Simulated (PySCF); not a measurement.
# C2H3O (charge 1, multiplicity 1)

Method: PySCF 2.14.0 with B3LYP-D3(BJ)/def2-TZVP. In this run the bonds changed from the drawn structure C=C[O+].

The HOMO is -17.27 eV. The LUMO is -9.82 eV, the HOMO–LUMO gap comes out as 7.45 eV and the total energy is -4160.72 eV. The cost is about 12 core-seconds (a rough figure).

Bonded distances (Å): C1–C2 1.428, C1–O3 1.615, C1–H4 1.084, C1–H5 1.084, C2–O3 1.230, C2–H6 1.090. Angles (°): C2–C1–O3 47.2, C2–C1–H4 119.5, C2–C1–H5 119.5, O3–C1–H4 111.3, O3–C1–H5 111.3, H4–C1–H5 120.9, C1–C2–O3 74.4, C1–C2–H6 153.2, O3–C2–H6 132.4, C1–O3–C2 58.4.
Charge +1, spin multiplicity 1.
